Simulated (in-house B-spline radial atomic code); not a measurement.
The outermost shell (largest non-relativistic mean radius) with and without relativity; Dirac values are averaged over j. Computed with a B-spline radial code for spherical atoms: non-relativistic Hartree-Fock and Dirac-Hartree-Fock, averages of the configuration (point nuclei without relativity, finite nuclei with it).

```csv
ion,configuration,outermost shell,radius non-relativistic (bohr),radius Dirac (bohr),radius change (%),level non-relativistic (eV),level Dirac (eV),spin-orbit splitting (eV)
O,[He] 2s2 2p4,2p,1.2391,1.2391,-0.00099783,-16.767,-16.758,0.039202
Sc,[Ar] 3d1 4s2,4s,3.9597,3.938,-0.54799,-5.717,-5.7531,-
Nb,[Kr] 4d4 5s1,5s,4.2068,4.0509,-3.7068,-5.306,-5.5929,-
Ag,[Kr] 4d10 5s1,5s,3.6565,3.4512,-5.6152,-5.986,-6.4533,-
Os,[Xe] 4f14 5d6 6s2,6s,3.6037,3.1731,-11.95,-6.556,-7.867,-
Hg,[Xe] 4f14 5d10 6s2,6s,3.3284,2.8434,-14.572,-7.103,-8.9263,-
Bi,[Xe] 4f14 5d10 6s2 6p3,6p,3.1365,3.0508,-2.7328,-7.788,-7.8082,2.1036
U,[Rn] 5f3 6d1 7s2,7s,5.0503,4.3415,-14.034,-4.537,-5.506,-
Fl,[Rn] 5f14 6d10 7s2 7p2,7p,3.7465,3.552,-5.1924,-6.172,-6.5675,4.6598
```

Timing: 18 timed runs behind this needed 0.06 to 2.4 s of wall time each (median 0.56 s), on one thread (processor not recorded).
